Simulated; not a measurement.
Values are calculated unless marked as measured or tabulated.
Task: Coulomb parameter of the 5f shell of the nobelium ion No2+ in the model configuration [Rn] 5f13 7s1, as a second difference U = [E(n + 1) + E(n - 1) - 2 E(n)] / (1)^2 with all orbitals relaxed. "Bare": the charge of the atom changes with n. "Screened": the 7s shell takes up the change at fixed total charge, which measures U(5f,5f) + U(7s,7s) - 2 U(5f,7s). Code: a radial shooting solver on a logarithmic mesh with Libxc functionals. Model: Dirac Kohn-Sham, PBE, spin-unpolarised, spherical densities, finite nucleus; open shells are shared between the two j in proportion to 2j + 1; Fermi nuclear charge, rms radius 5.9 fm (estimated from 0.836 A^(1/3) + 0.57 fm). Estimate both.

Result: U(bare) = 15.469 eV, U(screened by 7s) = 4.917 eV.

Time and hardware: 5 timed runs behind this took 0.22 to 0.26 s of wall time each (median 0.24 s), on one thread (processor not recorded).
